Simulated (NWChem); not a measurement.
BNH₄F₂; SMILES of its parts FBF.N

```xyz
8

B      0.4251    -0.2334     0.0000
H      1.6501    -0.1681     0.0000
F     -0.1384    -0.7371     1.1501
F     -0.1384    -0.7371    -1.1501
N     -0.0928     1.3603     0.0000
H      0.2397     1.8520    -0.8297
H      0.2397     1.8520     0.8297
H     -1.1152     1.3771     0.0000
```
Atoms are numbered in this order, from 1.

All runs: NWChem. Pople sets run with spherical d functions. Structure relaxed at the PBE0/def2-SVP level. B3LYP is NWChem's, with the RPA form of VWN correlation. Vertical excitations in the gas phase; the lowest state need not have the same character in each row.

```tsv
level	lowest excitation, singlet (eV)	oscillator strength of that lowest state	lowest triplet (eV)	orbital gap (eV)
PBE/6-31G*, full TDDFT	6.52	0.041	6.31	6.39
B3LYP/6-31G*, full TDDFT	___	0.047	___	___
Hartree-Fock/6-31G*, TDHF	10.94	0.100	10.19	16.75
PBE0/6-31G*, full TDDFT	7.88	0.050	7.62	9.12
```

**Question.** Complete the blanks.

**Answer.** 
- B3LYP/6-31G*, full TDDFT, lowest excitation, singlet (eV): 7.46
- B3LYP/6-31G*, full TDDFT, lowest triplet (eV): 7.22
- B3LYP/6-31G*, full TDDFT, orbital gap (eV): 8.41
